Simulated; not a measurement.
`BCB(N)[SiH3]` + `[CH2]1[NH][AlH]1` → `B[N]1[CH2][AlH]1` + `CB(N)[SiH3]` at 298.15 K and 1 bar (ligand exchange at a B–C bond).

Program: an electronic-structure code. Geometries: PBE0-D4/def2-TZVP. ΔE: electronic, gas phase. CCSD(T)/CBS is the MP2 limit (def2-TZVPP, def2-QZVPP) plus CCSD(T) − MP2 in def2-TZVPP, frozen cores. Each species was taken in one conformer, which may not be the lowest.

| species | CCSD(T)/CBS energy (Eh) | H − E (kJ/mol) | S (J/(mol·K)) |
| --- | --- | --- | --- |
| `BCB(N)[SiH3]` | -436.86385 | 298.3 | 368.9 |
| `[CH2]1[NH][AlH]1` | -337.12157 | 139.0 | 270.1 |
| `B[N]1[CH2][AlH]1` | -362.54602 | 173.0 | 302.8 |
| `CB(N)[SiH3]` | -411.48616 | 264.7 | 336.0 |

H − E and S are ideal-gas, rigid-rotor, harmonic terms from PBE0-D4/def2-TZVP, for one conformer and one mirror image of each species. 1 Eh = 2625.50 kJ/mol, R = 8.31446 J/(mol·K).

Problem. By hand: ΔE, ΔH, ΔS and ΔG.

Solution. ΔE = (-362.54602) + (-411.48616) − (-436.86385) − (-337.12157) = -0.04676 Eh = -122.8 kJ/mol. Δ(H − E) = 173.0 + 264.7 − 298.3 − 139.0 = 0.4, so ΔH = -122.4 kJ/mol. ΔS = 302.8 + 336.0 − 368.9 − 270.1 = -0.2 J/(mol·K). ΔG = -122.4 − 298.15 × (-0.2)/1000 = -122.3 kJ/mol.

Problem. By hand: the equilibrium constant, and the temperature at which ΔG would vanish if ΔH and ΔS stayed fixed.

Solution. log₁₀ K = −ΔG/(RT ln 10) = 21.4. ΔG = 0 at ΔH/ΔS = 612000 K, far beyond where these terms or the molecules hold.

The number of gas molecules stays the same, so ΔS is small and ΔH decides. A doubt of 5 kJ/mol in ΔE shifts log₁₀ K by 0.9 here. Other conformers and mirror images would add mixing entropy, several J/(mol·K) or more a flexible species. Modes under 60 cm⁻¹, often nearly free rotors, make the harmonic entropy too high. These are equilibria of isolated gas molecules and say nothing of rates. Largest T1 diagnostic: 0.015 (customary marks: 0.02 for closed shells, 0.045 for open ones).

Wall-clock times of runs on species here (7 to 14 atoms): PBE0-D4/def2-TZVPP single point (4 runs), 1.4 to 5 s each; MP2/def2-QZVPP single point (4 runs), 7.5 to 39 s each; PBE0-D4/def2-TZVP relaxation (4 runs), 12 to 70 s each; CCSD(T)/def2-TZVPP single point (4 runs), 11 s to 12 min each; PBE0-D4/def2-TZVP vibrational analysis (4 runs), 42 s to 3.9 min each. They ran on 2 to 4 threads of various Arm Neoverse and Intel Xeon processors. The hosts were shared, so the times are rough. The program was a development build.
